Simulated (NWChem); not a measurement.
CH$_{4}$AlCl$_{3}$O; SMILES of its parts CO.[Al]([Cl])([Cl])[Cl]

```xyz
10

Al    -0.0088     0.2061    -0.1999
Cl     1.9521    -0.4318    -0.6816
Cl    -0.1978     2.1554     0.6157
Cl    -1.5433    -0.5363    -1.4404
C      0.0242    -2.0678     1.7572
O     -0.3117    -0.7042     1.4752
H      1.1144    -2.1909     1.8169
H     -0.3725    -2.6632     0.9263
H     -0.4645    -2.3750     2.6907
H     -0.1821    -0.1093     2.2288
```
Atoms are numbered in this order, from 1.

STO-3G and 3-21G are far too small for this property and stand as cheap habits. Structure relaxed at the PBE0/def2-SVP level.

**Question.** Give the principal values of the shielding tensors (ppm) of Al1, Cl2, Cl3, Cl4, C5 from Hartree-Fock/STO-3G, GIAO (NWChem), with their diamagnetic and paramagnetic parts as GIAO splits them.

**Answer.** 
```json
[
 {"atom": "Al1", "σ11": "501.0", "σ22": "543.4", "σ33": "550.1", "isotropic": "531.5", "diamagnetic": "779.4", "paramagnetic": "-247.9"},
 {"atom": "Cl2", "σ11": "1114.8", "σ22": "1257.7", "σ33": "1279.5", "isotropic": "1217.3", "diamagnetic": "1131.0", "paramagnetic": "86.4"},
 {"atom": "Cl3", "σ11": "1117.6", "σ22": "1241.9", "σ33": "1281.3", "isotropic": "1213.6", "diamagnetic": "1131.1", "paramagnetic": "82.4"},
 {"atom": "Cl4", "σ11": "1114.7", "σ22": "1258.7", "σ33": "1283.0", "isotropic": "1218.8", "diamagnetic": "1130.9", "paramagnetic": "88.0"},
 {"atom": "C5", "σ11": "167.9", "σ22": "169.9", "σ33": "237.0", "isotropic": "191.6", "diamagnetic": "248.3", "paramagnetic": "-56.7"}
]
```
